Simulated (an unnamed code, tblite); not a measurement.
## Ligand exchange: C2ClF3 + C3H9B → C2HF3 + C3H8BCl

Species: C2ClF3 (chlorotrifluoroethylene) `FC(F)=C(F)Cl`, singlet; C3H9B `BC(C)C`, singlet; C2HF3 `FC=C(F)F`, singlet; C3H8BCl `CC(C)BCl`, singlet. The partners trade Cl for H: C–Cl and B–H bonds give way to C–H and B–Cl.

Shapes, held fixed at every level: PBE0-D4/def2-TZVP. Flexible molecules stand in one conformer, not always the lowest. Programs: unnamed code, tblite 0.8.0. The zero-point and thermal change to 298 K, harmonic and unscaled (PBE0-D4/def2-TZVP), is +8.7 kJ/mol.

Estimate ΔH(298 K) of this reaction.

The highest level, CCSD(T)/CBS estimate, gives ΔH(298 K) = -176.6 kJ/mol; the levels span -187.1 to -168.6. The column of differences is taken from that level and isn't an error. No measured value is set beside it here. The CBS estimate extrapolates MP2 from def2-TZVPP and def2-QZVPP and adds CCSD(T) − MP2 in the triple-zeta set, cores frozen.

```json
{"level": "GFN1-xTB", "kind": "semi-empirical", "ΔH(298 K) (kJ/mol)": "-168.6", "less CCSD(T)/CBS estimate": "+8.0"}
{"level": "B3LYP-D4/def2-TZVPP", "kind": "global hybrid", "ΔH(298 K) (kJ/mol)": "-170.6", "less CCSD(T)/CBS estimate": "+6.0"}
{"level": "PBE0-D4/def2-TZVPP", "kind": "global hybrid", "ΔH(298 K) (kJ/mol)": "-170.4", "less CCSD(T)/CBS estimate": "+6.2"}
{"level": "B2PLYP/def2-TZVPP", "kind": "double hybrid", "ΔH(298 K) (kJ/mol)": "-173.8", "less CCSD(T)/CBS estimate": "+2.8"}
{"level": "MP2/def2-TZVPP", "kind": "perturbation theory", "ΔH(298 K) (kJ/mol)": "-179.5", "less CCSD(T)/CBS estimate": "-2.9"}
{"level": "CCSD(T)/def2-SVP", "kind": "coupled cluster or CI", "ΔH(298 K) (kJ/mol)": "-185.8", "less CCSD(T)/CBS estimate": "-9.2"}
{"level": "CCSD/def2-SVP", "kind": "coupled cluster or CI", "ΔH(298 K) (kJ/mol)": "-187.1", "less CCSD(T)/CBS estimate": "-10.5"}
{"level": "CCSD(T)/def2-TZVPP", "kind": "coupled cluster or CI", "ΔH(298 K) (kJ/mol)": "-177.2", "less CCSD(T)/CBS estimate": "-0.6"}
{"level": "CCSD(T)/CBS estimate", "kind": "coupled cluster or CI", "ΔH(298 K) (kJ/mol)": "-176.6", "less CCSD(T)/CBS estimate": "0.0"}
```

Timing: wall time on various Arm Neoverse and Intel Xeon processors (where recorded): B3LYP-D4/def2-TZVPP single point in the unnamed code (4 runs, 6 to 13 atoms), 1.8 to 9 s each on 2 to 4 threads; CCSD(T)/def2-SVP single point in the unnamed code (4 runs, 6 to 13 atoms), 2.2 to 7 s each on 2 to 4 threads; PBE0-D4/def2-TZVP vibrational analysis in the unnamed code (3 runs, 6 to 13 atoms), 42 s to 5.3 min each on 2 to 4 threads. Some hosts were shared, and the unnamed code was a development build.
